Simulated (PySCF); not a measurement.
Cl2Sr (SMILES [Cl][Sr][Cl]), singlet, at a GFN2-xTB geometry (such geometries of metal compounds can be far from the true shape) (all electrons, no relativity).

Here is a job for PySCF.
```python
from pyscf import gto, scf, dft

mol = gto.Mole()
mol.atom = '''
    Sr    0.291224   -0.610948    0.120886
    Cl    1.080314    1.073658   -1.546550
    Cl   -1.731286    0.291991    1.276334
'''
mol.basis = 'sto-3g'
mol.charge = 0
mol.spin = 0
mol.verbose = 3
mol.build()

mf = dft.RKS(mol)
mf.xc = 'bp86'
mf.kernel()
mf.analyze()
```

Question: What does this run give for the total energy, dipole moment, HOMO energy, number of basis functions?

Answer: 
* **total energy**: -4011.3782 Eh
* **dipole moment**: 8.76 D
* **HOMO energy**: -2.96 eV
* **number of basis functions**: 40
